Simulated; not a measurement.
All-electron atom: the curium ion Cm2+ in [Hg] 5f8 6p5.5 7p0.5 (fractional occupations, a model configuration).

All-electron calculation, Dirac Kohn-Sham, PBEsol, spin-unpolarised, spherical densities, finite nucleus; open shells fill j = l - 1/2 first; Fermi nuclear charge, rms radius 5.8153 fm. Program: a radial shooting solver on a logarithmic mesh with Libxc functionals.

Energy parts (hartree):
part                       energy
total                 -31330.9912
kinetic                39244.1439
electron-nucleus      -81633.2700
Hartree                11568.5477
exchange-correlation    -510.4129

Orbitals (lengths in bohr, moments of r in powers of bohr; <r^-3> diverges for s and p1/2; r(max) is where P^2 peaks):
[
 {"orbital": "1s1/2", "occ.": "2", "eigenvalue (hartree)": "-4716.147", "<r>": "0.01281", "r(max)": "0.007514", "<r^-3>": "-", "small-component weight": "1.41e-01"},
 {"orbital": "2s1/2", "occ.": "2", "eigenvalue (hartree)": "-895.8114", "<r>": "0.05292", "r(max)": "0.04548", "<r^-3>": "-", "small-component weight": "3.34e-02"},
 {"orbital": "2p1/2", "occ.": "2", "eigenvalue (hartree)": "-866.2954", "<r>": "0.04255", "r(max)": "0.03202", "<r^-3>": "-", "small-component weight": "3.37e-02"},
 {"orbital": "2p3/2", "occ.": "4", "eigenvalue (hartree)": "-692.2253", "<r>": "0.05334", "r(max)": "0.04148", "<r^-3>": "41280", "small-component weight": "2.79e-02"},
 {"orbital": "3s1/2", "occ.": "2", "eigenvalue (hartree)": "-229.5944", "<r>": "0.1380", "r(max)": "0.1286", "<r^-3>": "-", "small-component weight": "1.16e-02"},
 {"orbital": "3p1/2", "occ.": "2", "eigenvalue (hartree)": "-215.8702", "<r>": "0.1292", "r(max)": "0.1187", "<r^-3>": "-", "small-component weight": "1.15e-02"},
 {"orbital": "3p3/2", "occ.": "4", "eigenvalue (hartree)": "-175.3183", "<r>": "0.1486", "r(max)": "0.1374", "<r^-3>": "10430", "small-component weight": "9.84e-03"},
 {"orbital": "3d3/2", "occ.": "4", "eigenvalue (hartree)": "-153.4571", "<r>": "0.1278", "r(max)": "0.1052", "<r^-3>": "1865", "small-component weight": "9.74e-03"},
 {"orbital": "3d5/2", "occ.": "6", "eigenvalue (hartree)": "-145.4293", "<r>": "0.1334", "r(max)": "0.1102", "<r^-3>": "1398", "small-component weight": "9.33e-03"},
 {"orbital": "4s1/2", "occ.": "2", "eigenvalue (hartree)": "-60.30828", "<r>": "0.2988", "r(max)": "0.2856", "<r^-3>": "-", "small-component weight": "4.26e-03"},
 {"orbital": "4p1/2", "occ.": "2", "eigenvalue (hartree)": "-53.99064", "<r>": "0.2962", "r(max)": "0.2810", "<r^-3>": "-", "small-component weight": "4.17e-03"},
 {"orbital": "4p3/2", "occ.": "4", "eigenvalue (hartree)": "-43.18853", "<r>": "0.3338", "r(max)": "0.3168", "<r^-3>": "2818", "small-component weight": "3.52e-03"},
 {"orbital": "4d3/2", "occ.": "4", "eigenvalue (hartree)": "-33.11088", "<r>": "0.3288", "r(max)": "0.3038", "<r^-3>": "477.4", "small-component weight": "3.30e-03"},
 {"orbital": "4d5/2", "occ.": "6", "eigenvalue (hartree)": "-31.15298", "<r>": "0.3398", "r(max)": "0.3139", "<r^-3>": "347.7", "small-component weight": "3.15e-03"},
 {"orbital": "4f5/2", "occ.": "6", "eigenvalue (hartree)": "-17.87798", "<r>": "0.3251", "r(max)": "0.2642", "<r^-3>": "88.18", "small-component weight": "2.81e-03"},
 {"orbital": "4f7/2", "occ.": "8", "eigenvalue (hartree)": "-17.34938", "<r>": "0.3304", "r(max)": "0.2685", "<r^-3>": "82.05", "small-component weight": "2.75e-03"},
 {"orbital": "5s1/2", "occ.": "2", "eigenvalue (hartree)": "-14.04273", "<r>": "0.6144", "r(max)": "0.5866", "<r^-3>": "-", "small-component weight": "1.43e-03"},
 {"orbital": "5p1/2", "occ.": "2", "eigenvalue (hartree)": "-11.49957", "<r>": "0.6355", "r(max)": "0.6005", "<r^-3>": "-", "small-component weight": "1.33e-03"},
 {"orbital": "5p3/2", "occ.": "4", "eigenvalue (hartree)": "-8.80865", "<r>": "0.7158", "r(max)": "0.6734", "<r^-3>": "698.2", "small-component weight": "1.10e-03"},
 {"orbital": "5d3/2", "occ.": "4", "eigenvalue (hartree)": "-5.07081", "<r>": "0.7919", "r(max)": "0.7198", "<r^-3>": "99.54", "small-component weight": "8.89e-04"},
 {"orbital": "5d5/2", "occ.": "6", "eigenvalue (hartree)": "-4.67070", "<r>": "0.8200", "r(max)": "0.7432", "<r^-3>": "71.22", "small-component weight": "8.37e-04"},
 {"orbital": "6s1/2", "occ.": "2", "eigenvalue (hartree)": "-2.51179", "<r>": "1.358", "r(max)": "1.241", "<r^-3>": "-", "small-component weight": "3.44e-04"},
 {"orbital": "6p1/2", "occ.": "2", "eigenvalue (hartree)": "-1.76778", "<r>": "1.513", "r(max)": "1.349", "<r^-3>": "-", "small-component weight": "2.75e-04"},
 {"orbital": "6p3/2", "occ.": "3.5", "eigenvalue (hartree)": "-1.34182", "<r>": "1.760", "r(max)": "1.555", "<r^-3>": "104.4", "small-component weight": "2.02e-04"},
 {"orbital": "5f5/2", "occ.": "6", "eigenvalue (hartree)": "-0.71946", "<r>": "1.241", "r(max)": "0.9194", "<r^-3>": "8.623", "small-component weight": "4.03e-04"},
 {"orbital": "5f7/2", "occ.": "2", "eigenvalue (hartree)": "-0.67070", "<r>": "1.282", "r(max)": "0.9388", "<r^-3>": "7.739", "small-component weight": "3.82e-04"},
 {"orbital": "7p1/2", "occ.": "0.5", "eigenvalue (hartree)": "-0.43507", "<r>": "3.975", "r(max)": "3.569", "<r^-3>": "-", "small-component weight": "4.13e-05"},
 {"orbital": "7p3/2", "occ.": "0", "eigenvalue (hartree)": "-0.37915", "<r>": "4.490", "r(max)": "4.092", "<r^-3>": "14.56", "small-component weight": "3.35e-05"}
]

The highest occupied level is 7p1/2 at -11.839 eV. The electron density at the nucleus is 8.658e+06 e/bohr^3. Summed over all electrons, <r^2> = 61.59 bohr^2, which gives a Langevin (diamagnetic) susceptibility term of -48.8 x 10^-6 cm^3/mol. The density falls to 0.001 e/bohr^3 at r = 4.09 bohr.

Time and hardware: the calculation behind this took 0.18 s (wall time) on one thread (processor not recorded).
